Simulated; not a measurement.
Computed with an electronic-structure code on PBE0-D4/def2-TZVP structures; ΔE is electronic, products minus reactants. CBS: MP2 limit from def2 TZ/QZ plus the TZ coupled-cluster correction, frozen cores. DFT in def2-TZVPP. B3LYP here is the variant with VWN-RPA as its local correlation; programs differ in this. Each species was taken in one conformer, which may not be the lowest.

Reaction (redistribution): `C=CN([SiH2]Cl)[SiH2]Cl` + `CN([SiH3])[SiH2]Cl` → `CN([SiH2]Cl)[SiH2]Cl` + `C=CN([SiH3])[SiH2]Cl`

```tsv
level	ΔE (kJ/mol)
PBE0-D4	4.5
B3LYP	6.2
SCS-MP2/def2-TZVPP	5.2
CCSD/def2-TZVPP	5.3
CCSD(T)/def2-TZVPP	5.2
MP2/def2-QZVPP	4.4
MP2/CBS(def2)	4.1
CCSD/CBS(def2)	4.7
```

Question: What does CCSD(T)/CBS give? (An estimate is asked.)

Answer: Computed: +4.7 kJ/mol. The listed levels differ from it by -0.2, 1.5, 0.5, 0.6, 0.5, -0.3, -0.6, 0.0 kJ/mol.

Largest T1 diagnostic among the species: 0.011.

CCSD(T)/CBS has its own doubt, a few kJ/mol and more with outer-core shells, so smaller differences from it don't rank the levels.

Wall times of runs on species here: PBE0-D4/def2-TZVP vibrational analysis (2 runs), 87 s to 1.9 min each. They ran on 3 to 4 threads of AMD EPYC 9R45 (where recorded), plus one NVIDIA H100 GPU for one of the runs. Some shared hosts and GPUs; development build.
